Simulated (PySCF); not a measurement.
PySCF input (M06-2X/def2-TZVPD):

```python
from pyscf import gto, scf, dft

mol = gto.M(
    atom='''
    N    -0.00000000   -0.00000000   -1.01096879
    P     0.00000000    0.00000000    0.47178544
    ''',
    basis='def2-tzvpd',
    charge=-1,
    spin=1,
    symmetry='C2v',
    verbose=4,
)

mf = dft.UKS(mol, xc='m062x').density_fit(auxbasis='def2-universal-jkfit')
mf.grids.level = 4
mf.conv_tol = 1e-9
mf.max_cycle = 100
mf.max_memory = 1500
mf.kernel()
if not mf.converged:
    mf = mf.newton()
    mf.kernel(mf.make_rdm1())
mf.analyze()
```

Part of the output, from the last SCF cycle to partway through the beta orbital energies:

```
Extra cycle  E= -396.056047964945  delta_E= -6.71e-12  |g|= 1.58e-06  |ddm|= 5.52e-06
converged SCF energy = -396.056047964945  <S^2> = 0.75646159  2S+1 = 2.0064512
**** SCF Summaries ****
Total Energy =                        -396.056047964944582
Nuclear Repulsion Energy =              37.473241365563325
One-electron Energy =                 -626.696211284547530
Two-electron Energy =                  193.166921954039566
Two-electron Coulomb Energy =          223.454923742689942
DFT Exchange-Correlation Energy =      -30.288001788650369
HOMO-LUMO gap [eV] =                     3.904272987540293
Wave-function symmetry = B1
alpha occupancy for each irrep:     A1   A2   B1   B2
                                     7    0    3    2
beta  occupancy for each irrep:     A1   A2   B1   B2
                                     7    0    2    2
**** MO energy ****
alpha MO #1 (A1 #1), energy= -77.7781089712213 occ= 1
alpha MO #2 (A1 #2), energy= -14.490929085024 occ= 1
alpha MO #3 (A1 #3), energy= -6.5979480282043 occ= 1
alpha MO #4 (B1 #1), energy= -4.7137925910905 occ= 1
alpha MO #5 (B2 #1), energy= -4.71302177123787 occ= 1
alpha MO #6 (A1 #4), energy= -4.7109516958287 occ= 1
alpha MO #7 (A1 #5), energy= -0.6869915614908 occ= 1
alpha MO #8 (A1 #6), energy= -0.302679733366134 occ= 1
alpha MO #9 (B1 #2), energy= -0.157142143152721 occ= 1
alpha MO #10 (B2 #2), energy= -0.132498606170831 occ= 1
alpha MO #11 (A1 #7), energy= -0.131716028701511 occ= 1
alpha MO #12 (B1 #3), energy= 0.0513877169527674 occ= 1
alpha MO #13 (B2 #3), energy= 0.194867104025175 occ= 0
alpha MO #14 (A1 #8), energy= 0.225106137765729 occ= 0
alpha MO #15 (A1 #9), energy= 0.249873804702317 occ= 0
alpha MO #16 (A1 #10), energy= 0.325695442285494 occ= 0
alpha MO #17 (A2 #1), energy= 0.327292486451286 occ= 0
alpha MO #18 (A1 #11), energy= 0.329434874203488 occ= 0
alpha MO #19 (B1 #4), energy= 0.368941445653407 occ= 0
alpha MO #20 (B2 #4), energy= 0.369874164312887 occ= 0
alpha MO #21 (B1 #5), energy= 0.425032571682676 occ= 0
alpha MO #22 (B2 #5), energy= 0.432215976698453 occ= 0
alpha MO #23 (A1 #12), energy= 0.434741792235467 occ= 0
alpha MO #24 (A1 #13), energy= 0.52381826658571 occ= 0
alpha MO #25 (A1 #14), energy= 0.588850773020766 occ= 0
alpha MO #26 (A2 #2), energy= 0.590667550203591 occ= 0
alpha MO #27 (B1 #6), energy= 0.600827065043995 occ= 0
alpha MO #28 (B2 #6), energy= 0.602136619477711 occ= 0
alpha MO #29 (A1 #15), energy= 0.635473978235762 occ= 0
alpha MO #30 (A1 #16), energy= 0.686699898697814 occ= 0
alpha MO #31 (A2 #3), energy= 0.688531898950314 occ= 0
alpha MO #32 (A1 #17), energy= 0.797129006753849 occ= 0
alpha MO #33 (B1 #7), energy= 0.801682468031939 occ= 0
alpha MO #34 (B2 #7), energy= 0.805179415022515 occ= 0
alpha MO #35 (B2 #8), energy= 0.884644897308509 occ= 0
alpha MO #36 (B1 #8), energy= 0.890114574325726 occ= 0
alpha MO #37 (A1 #18), energy= 0.925227253780999 occ= 0
alpha MO #38 (A1 #19), energy= 1.00546823139068 occ= 0
alpha MO #39 (A1 #20), energy= 1.08865561014774 occ= 0
alpha MO #40 (B1 #9), energy= 1.49058698589506 occ= 0
alpha MO #41 (B2 #9), energy= 1.49192973153245 occ= 0
alpha MO #42 (A1 #21), energy= 1.49786482022318 occ= 0
alpha MO #43 (A2 #4), energy= 1.49952633704225 occ= 0
alpha MO #44 (B1 #10), energy= 1.59470836255062 occ= 0
alpha MO #45 (B2 #10), energy= 1.59496395034824 occ= 0
alpha MO #46 (A1 #22), energy= 1.60855038791445 occ= 0
alpha MO #47 (A2 #5), energy= 1.62440249327229 occ= 0
alpha MO #48 (A1 #23), energy= 1.62880296210503 occ= 0
alpha MO #49 (B1 #11), energy= 1.68072441006387 occ= 0
alpha MO #50 (B2 #11), energy= 1.69449601959942 occ= 0
alpha MO #51 (A1 #24), energy= 1.80553616155104 occ= 0
alpha MO #52 (A2 #6), energy= 1.80830814456026 occ= 0
alpha MO #53 (B2 #12), energy= 1.88415642213674 occ= 0
alpha MO #54 (B1 #12), energy= 1.88748890168206 occ= 0
alpha MO #55 (A1 #25), energy= 1.97681816712746 occ= 0
alpha MO #56 (A1 #26), energy= 2.1139577359549 occ= 0
alpha MO #57 (B1 #13), energy= 2.16134122000798 occ= 0
alpha MO #58 (B2 #13), energy= 2.16467728124912 occ= 0
alpha MO #59 (A1 #27), energy= 2.28505917553096 occ= 0
alpha MO #60 (A1 #28), energy= 2.54695510376019 occ= 0
alpha MO #61 (B1 #14), energy= 2.6942536336693 occ= 0
alpha MO #62 (B2 #14), energy= 2.69505944242299 occ= 0
alpha MO #63 (A1 #29), energy= 3.30093629014079 occ= 0
alpha MO #64 (B2 #15), energy= 4.18181750777698 occ= 0
alpha MO #65 (B1 #15), energy= 4.18354978101445 occ= 0
alpha MO #66 (A1 #30), energy= 4.31684731248845 occ= 0
alpha MO #67 (A2 #7), energy= 4.31818592950592 occ= 0
alpha MO #68 (B2 #16), energy= 4.51755229857326 occ= 0
alpha MO #69 (B1 #16), energy= 4.52120616670714 occ= 0
alpha MO #70 (A1 #31), energy= 4.89292173124692 occ= 0
alpha MO #71 (A1 #32), energy= 4.92016349622746 occ= 0
alpha MO #72 (A2 #8), energy= 4.92787482920103 occ= 0
alpha MO #73 (B1 #17), energy= 5.14015476130305 occ= 0
alpha MO #74 (B2 #17), energy= 5.15250784145569 occ= 0
alpha MO #75 (A1 #33), energy= 5.55915041024117 occ= 0
alpha MO #76 (B1 #18), energy= 7.60463757772084 occ= 0
alpha MO #77 (B2 #18), energy= 7.61162451684813 occ= 0
alpha MO #78 (A1 #34), energy= 8.21869885330517 occ= 0
alpha MO #79 (A1 #35), energy= 15.4186230307014 occ= 0
alpha MO #80 (A1 #36), energy= 32.1514054801295 occ= 0
beta  MO #1 (A1 #1), energy= -77.7755046989265 occ= 1
beta  MO #2 (A1 #2), energy= -14.4851735911546 occ= 1
beta  MO #3 (A1 #3), energy= -6.59714817437749 occ= 1
beta  MO #4 (B2 #1), energy= -4.71262990643249 occ= 1
beta  MO #5 (A1 #4), energy= -4.71014176614666 occ= 1
beta  MO #6 (B1 #1), energy= -4.70591780307415 occ= 1
beta  MO #7 (A1 #5), energy= -0.664497441754392 occ= 1
beta  MO #8 (A1 #6), energy= -0.273045059317148 occ= 1
beta  MO #9 (B2 #2), energy= -0.120778973492139 occ= 1
beta  MO #10 (A1 #7), energy= -0.114433536039542 occ= 1
beta  MO #11 (B1 #2), energy= -0.103363037484344 occ= 1
beta  MO #12 (B2 #3), energy= 0.202480023317571 occ= 0
beta  MO #13 (A1 #8), energy= 0.20410367719661 occ= 0
beta  MO #14 (B1 #3), energy= 0.216183038566399 occ= 0
beta  MO #15 (A1 #9), energy= 0.244787727902668 occ= 0
beta  MO #16 (A2 #1), energy= 0.310823148807199 occ= 0
beta  MO #17 (A1 #10), energy= 0.311865989262015 occ= 0
beta  MO #18 (A1 #11), energy= 0.325012104665495 occ= 0
beta  MO #19 (B1 #4), energy= 0.35997029186403 occ= 0
beta  MO #20 (B2 #4), energy= 0.366100877023883 occ= 0
beta  MO #21 (B1 #5), energy= 0.420638658254144 occ= 0
beta  MO #22 (A1 #12), energy= 0.423064406629884 occ= 0
```
